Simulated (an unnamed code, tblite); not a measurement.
Cost and result up the ladder for AlMe2(AsH2) (C₂H₈AlAs) (12 atoms). Charge 0, multiplicity 1. Geometry: PBE-D4/def2-SVP.

Cartesian coordinates in Å:
```
Al 0.016 -0.168 -0.009
C -0.674 0.501 1.712
H -1.139 -0.328 2.290
H -1.443 1.292 1.589
H 0.137 0.907 2.354
C -0.821 0.347 -1.716
H -0.776 1.449 -1.856
H -1.901 0.080 -1.713
H -0.357 -0.125 -2.605
As 1.830 -1.833 0.001
H 2.541 -1.073 -1.137
H 2.586 -1.047 1.090
```

The unnamed code on 4 threads of Arm Neoverse V2 on a shared host; xTB runs through tblite. Times are rough, summed over both states, and most runs start from the orbitals of an earlier one. PBE0-D4/def2-TZVP serves as the yardstick here, not as an exact answer. The other state is a triplet.

The xTB rows come from tblite.

xTB has no spin-polarisation term.

```csv
level,functions,wall time,vertical triplet (eV),difference from PBE0-D4/def2-TZVP (eV)
GFN2-xTB,34,-,3.74,-0.41
GFN1-xTB,42,-,4.09,-0.06
PBE-D4/def2-TZVP,195,5.8 s,3.95,-0.19
PBE0-D4/def2-TZVP (with forces),195,10 s,4.14,0.00
r2SCAN-D4/def2-TZVP,195,13 s,4.03,-0.12
```
